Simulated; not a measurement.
A geometry relaxed with B3LYP-D3(BJ)/def2-TZVP, charge 0, multiplicity 1:

```xyz
8

C      2.2853    -0.1578    -0.5156
C      1.1271    -0.4570    -0.5905
O     -0.1192    -0.8015    -0.6824
Si    -1.3923     0.1506    -0.1242
H      3.3124     0.0982    -0.4538
H     -2.5955    -0.6364    -0.4402
H     -1.3788     1.4435    -0.8370
H     -1.2391     0.3603     1.3292
```

Question: Write the SMILES and the bond lengths and angles.

Answer: `C#CO[SiH3]`
Bond lengths (Å): C1–C2 1.199, C1–H5 1.060, C2–O3 1.296, O3–Si4 1.685, Si4–H6 1.472, Si4–H7 1.476, Si4–H8 1.476. Angles (°): C2–C1–H5 179.5, C1–C2–O3 178.9, C2–O3–Si4 123.6, O3–Si4–H6 104.1, O3–Si4–H7 109.1, O3–Si4–H8 109.1, H6–Si4–H7 111.8, H6–Si4–H8 111.8, H7–Si4–H8 110.5.
